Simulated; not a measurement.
Species: the scandium ion Sc+. Configuration: [Ar] 3d1 4s1 (the NIST ground configuration). Method: scalar-relativistic Kohn-Sham, RPBE, spin-polarised, spherical densities, finite nucleus; open shells are filled with parallel spins first; Fermi nuclear charge, rms radius 3.5459 fm; computed with a radial shooting solver on a logarithmic mesh with Libxc functionals.

Normalised radial functions P(r) = r R(r), r in bohr:

```
   r/bohr * 2p down, o 3p up (the largest magnitude, 1.75, reaches the edge; | marks zero, & curves that meet)
 0.005303                             &
  0.00696                             &
 0.009063                             &
   0.0119                             o*
  0.01549                             o*
  0.02017                             |o*
  0.02648                             |o*
  0.03448                             |o  *
  0.04525                             | o   *
  0.05892                             |  o     *
  0.07734                             |   o       *
   0.1007                             |     o          *
   0.1311                             |      o             *
   0.1721                             |       o                *
   0.2241                             |      o                   *
   0.2942                             |    o                    *
   0.3831                             |o                   *
   0.5028                       o     |             *
   0.6547                  o          |       *
   0.8526              o              |  *
    1.119              o              |*
    1.457                 o           *
    1.913                      o      *
    2.491                          o  *
    3.269                            o*
    4.257                             &
    5.543                             &
    7.275                             &
    9.473                             &
```

2p down: eigenvalue -395.03 eV, 0 radial nodes, <r> = 0.307 bohr, 90 % of the charge inside 0.506 bohr. 3p up: eigenvalue -41.012 eV, 1 radial node at r = 0.393 bohr, <r> = 1.17 bohr, 90 % of the charge inside 1.80 bohr.

The run behind this took 0.25 s on one thread (processor not recorded).
